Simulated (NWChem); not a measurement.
```json
[
 {"": "A", "SMILES": "C1C[SiH2]O1", "formula": "C2H6OSi", "geometry optimised at": "PBE-D3(BJ)/def2-SVP"},
 {"": "B", "SMILES": "[S]=[W]([OH])([NH2])=[O]", "formula": "WNH3SO2", "geometry optimised at": "PBE0/def2-SVP"},
 {"": "C", "SMILES": "[OH][Ti]([OH])([F])[F]", "formula": "TiH2O2F2", "geometry optimised at": "PBE-D3(BJ)/def2-SVP"},
 {"": "D", "SMILES": "C[C@@H](O)[SiH3]", "formula": "C2H8OSi", "geometry optimised at": "PBE0/def2-SVP"}
]
```

### Question
Rank by dipole moment, lowest first, as NWChem gives it at LDA (Slater exchange, VWN5)/def2-SVP; def2 core potentials past Kr. Flexible species stand in one conformer each, which need not be the lowest.

### Answer
D (1.14 D), A (1.84 D), C (3.34 D), B (3.66 D)
